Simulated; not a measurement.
Reactions of CH₉BSi₃, SMILES `[SiH3]C1B[SiH2][SiH2]1`.

Calculated with an electronic-structure code (gas phase, PBE0-D4/def2-TZVP geometries, no zero-point term in ΔE). CCSD(T)/CBS is the MP2 limit (def2-TZVPP, def2-QZVPP) plus CCSD(T) − MP2 in def2-TZVPP, frozen cores. def2 core potentials past Kr. For Te, Y outer-core shells are correlated without core-valence functions, which leaves a few kJ/mol of doubt a bond. Each species was taken in one conformer, which may not be the lowest.

```json
{"reaction": "`[SiH3]C1B[SiH2][SiH2]1` + `C1=C[SiH2]O1` → `[SiH3]C1=CO[SiH2]1` + `B1C[SiH2][SiH2]1`", "CCSD(T)/CBS(def2) (kJ/mol)": "-5"}
{"reaction": "`[SiH3]C1B[SiH2][SiH2]1` + `CC[TeH]` → `CC[Te][SiH3]` + `B1C[SiH2][SiH2]1`", "CCSD(T)/CBS(def2) (kJ/mol)": "-43"}
{"reaction": "`[SiH3]C1B[SiH2][SiH2]1` + `B1OCO1` → `[SiH3]B1OCO1` + `B1C[SiH2][SiH2]1`", "CCSD(T)/CBS(def2) (kJ/mol)": "36"}
{"reaction": "`[SiH3]C1B[SiH2][SiH2]1` + `C[N](C)[Y]([OH])[OH]` → `C[N](C)[Y]([OH])[O][SiH3]` + `B1C[SiH2][SiH2]1`", "CCSD(T)/CBS(def2) (kJ/mol)": "?"}
{"reaction": "`[SiH3]C1B[SiH2][SiH2]1` + `C1[SiH2]N[SiH2]1` → `[SiH3]C1[SiH2]N[SiH2]1` + `B1C[SiH2][SiH2]1`", "CCSD(T)/CBS(def2) (kJ/mol)": "?"}
{"reaction": "`[SiH3]C1B[SiH2][SiH2]1` + `[CH3][Al]([OH])[SiH3]` → `[CH3][Al]([SiH3])[O][SiH3]` + `B1C[SiH2][SiH2]1`", "CCSD(T)/CBS(def2) (kJ/mol)": "-90"}
```

Fill in the missing values. (Best estimate.)

The calculation gave: `[SiH3]C1B[SiH2][SiH2]1` + `C[N](C)[Y]([OH])[OH]` → `C[N](C)[Y]([OH])[O][SiH3]` + `B1C[SiH2][SiH2]1`: -96.6 kJ/mol; `[SiH3]C1B[SiH2][SiH2]1` + `C1[SiH2]N[SiH2]1` → `[SiH3]C1[SiH2]N[SiH2]1` + `B1C[SiH2][SiH2]1`: -1.8 kJ/mol.

Largest T1 diagnostic: 0.015, for `[SiH3]B1OCO1`.

Wall-clock times of runs on species here (7 to 17 atoms): PBE0-D4/def2-TZVPP single point (14 runs), 1.8 to 6 s each on 2 to 4 threads, plus one NVIDIA H100 GPU for 2 of the runs; CCSD(T)/def2-TZVPP single point (14 runs), 7.5 s to 18 min each on 2 to 4 threads, plus one NVIDIA H100 GPU for 2 of the runs. They ran on various AMD EPYC, Arm Neoverse and Intel Xeon processors (where recorded). Some hosts and some GPUs were shared, so the times are rough. The program was a development build.
